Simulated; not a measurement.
Ligand exchange: CH4 + CH7FSi2 → SiH4 + C2H7FSi

Species: CH4 (methane) `C`, singlet; CH7FSi2 `F[SiH2]C[SiH3]`, singlet; SiH4 (silane) `[SiH4]`, singlet; C2H7FSi `CC[SiH2]F`, singlet. The partners trade CH3 for SiH3: H–CH3 and C–SiH3 bonds give way to H–SiH3 and C–CH3.

Shapes, held fixed at every level: PBE0-D4/def2-TZVP. Flexible molecules stand in one conformer, not always the lowest. Programs: an electronic-structure code. Electronic energies: no zero-point or thermal term.

| level | kind | ΔE (kJ/mol) | less CCSD(T)/CBS estimate | core time (sum over the molecules) |
| --- | --- | --- | --- | --- |
| HF/def2-TZVPP | Hartree–Fock | +53.3 | -8.1 | – |
| r2SCAN-D4/def2-TZVPP | meta-GGA | +64.3 | +2.9 | 30 s |
| B3LYP-D4/def2-TZVPP | global hybrid | +59.9 | -1.5 | 27 s |
| PBE0-D4/def2-TZVPP | global hybrid | +61.0 | -0.4 | 17 s |
| wB97M-V/def2-TZVPP | range-separated hybrid | +61.4 | 0.0 | 67 s |
| B2PLYP/def2-TZVPP | double hybrid | +59.1 | -2.3 | 32 s |
| CCSD(T)/CBS estimate | coupled cluster or CI | +61.4 | 0.0 | 9 min |

The highest level, CCSD(T)/CBS estimate, gives ΔE = +61.4 kJ/mol; the levels span +53.3 to +64.3. The column of differences is taken from that level and isn't an error. No measured value is set beside it here. The CBS estimate extrapolates MP2 from def2-TZVPP and def2-QZVPP and adds CCSD(T) − MP2 in the triple-zeta set, cores frozen. Core time is wall time times threads, on shared x86 and Arm servers, and rough.

Time and hardware: 27 of the runs behind this (inputs of 5 to 11 atoms) needed 0.25 s to 1.7 min of wall time each (median 2.2 s), on 2 to 4 threads of AMD EPYC 7R13 or Arm Neoverse V2 (where recorded), plus one NVIDIA H100 GPU for 2 of the runs. Some hosts and some GPUs were shared, and the program was a development build.
